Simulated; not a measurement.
Values are calculated unless marked as measured or tabulated.
Sr III, 36 electrons, occupied as [Kr] (the NIST ground configuration). Level of theory: scalar-relativistic Kohn-Sham, PBEsol, spin-polarised, spherical densities, finite nucleus; Fermi nuclear charge, rms radius 4.224 fm (a radial shooting solver on a logarithmic mesh with Libxc functionals).

Unscreened Slater integrals over Kohn-Sham orbitals (hartree). They are taken over the spin-up orbitals. Empty in this configuration: 5s.

integral       value
F0(4p,4p)    0.58262
F2(4p,4p)    0.30618
F0(4p,4s)    0.61967
G1(4p,4s)    0.41647
F0(4p,3d)    0.75760
F2(4p,3d)    0.16405
G1(4p,3d)   0.053326
G3(4p,3d)   0.050369
F0(4p,3p)    0.75742
F2(4p,3p)    0.16329
G0(4p,3p)   0.040722
G2(4p,3p)   0.047778
F0(4p,5s)    0.31753
G1(4p,5s)   0.027887
F0(4s,4s)    0.66586
F0(4s,3d)    0.84959
G2(4s,3d)   0.070336
F0(4s,3p)    0.84949
G1(4s,3p)   0.061781
F0(4s,5s)    0.32284
G0(4s,5s)   0.017137
F0(3d,3d)     1.8344
F2(3d,3d)    0.89039
F4(3d,3d)    0.56277
F0(3d,3p)     1.8106
F2(3d,3p)    0.87271
G1(3d,3p)     1.0398
G3(3d,3p)    0.65184
F0(3d,5s)    0.34693
G2(3d,5s)  0.0091798
F0(3p,3p)     1.8083
F2(3p,3p)    0.90847
F0(3p,5s)    0.34690
G1(3p,5s)  0.0084498
F0(5s,5s)    0.25613

The calculation behind this took 0.16 s (wall time) on one thread (processor not recorded).
